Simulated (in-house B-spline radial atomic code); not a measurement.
A run on an ion of nuclear charge 60 with 60.8 electrons that did not converge. Method: scalar-relativistic (X2C) wB97X, spin-polarised, spherical fractional occupations, Fermi nucleus of rms radius 4.9123 fm; computed with an all-electron radial atomic-structure program (B-spline basis).

Command:
```bash
python run_scf.py task.json out
```
Settings (nuclear radius in fm, mass in u):
```
Z                60
configuration    [Xe] 4f4.8 6s2
hamiltonian      x2c
method           wb97x
spin_polarised   True
nucleus          fermi
rms_radius       4.9123
atomic_mass      141.90773
speed_of_light   137.035999084
```

First and last ten iterations of the last attempt (damped for 15 steps, keeping 80 % of the old Fock matrix, then DIIS):
```
 iter        energy (Eh)    residual
    1       -9610.364039    5.19e-01
    2       -9608.139980    6.63e-01
    3       -9615.913906    4.22e-01
    4       -9619.863566    2.62e-01
    5       -9621.775906    1.60e-01
    6       -9622.657424    1.00e-01
    7       -9623.045474    6.28e-02
    8       -9623.211508    3.72e-02
    9       -9616.667586    2.16e-01
   10       -9622.445420    1.14e-01
  111       -9623.223845    3.81e-02
  112       -9616.358809    2.22e-01
  113       -9616.363318    2.21e-01
  114       -9616.383187    2.22e-01
  115       -9616.387714    2.22e-01
  116       -9616.382988    2.22e-01
  117       -9616.440948    2.20e-01
  118       -9616.436509    2.21e-01
  119       -9616.420962    2.21e-01
  120       -9616.409038    2.21e-01
 not converged after 120 iterations
```

The smallest residual met was 1.7e-02; the threshold is about 6e-07. No energy from this run should be used. Cost of the run: 21 s on 1 thread of Intel(R) Xeon(R) Platinum 8375C CPU @ 2.90GHz, on a shared host.
